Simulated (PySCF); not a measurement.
Method: PySCF with ωB97X-D3(BJ)/def2-SVP // PBE-D3(BJ)/def2-SVP. Isolated molecules, 0 K electronic values unless said otherwise. Delta-SCF ions had no search for a lower state. Excitations are Tamm–Dancoff values on a coarser integration grid. The basis has no diffuse functions, so Rydberg states are missing or too high.

Reference species: pentalene `C1=CC2=CC=CC2=C1` (neutral, multiplicity 1).

```
Property                                       Result
-------------------------------------------  --------
LUMO                                         -0.83 eV
vertical ionisation energy (Delta-SCF)        7.66 eV
brightest of the four lowest singlets (TDA)   4.19 eV
```

After one change: the LUMO rises by 1.91 eV; the vertical ionisation energy (Delta-SCF) decreases by 0.26 eV; the brightest of the four lowest singlets (TDA) rises by 1.08 eV.

**Question.** What was changed between the two runs? The new species is one of these.
A) sesquifulvalene `C1=CC=CC(=C2C=CC=C2)C=C1`
B) azulene `c1ccc2cccc-2cc1`
C) calicene `C1=CC(=C2C=C2)C=C1`

**Answer.** C, calicene `C1=CC(=C2C=C2)C=C1`
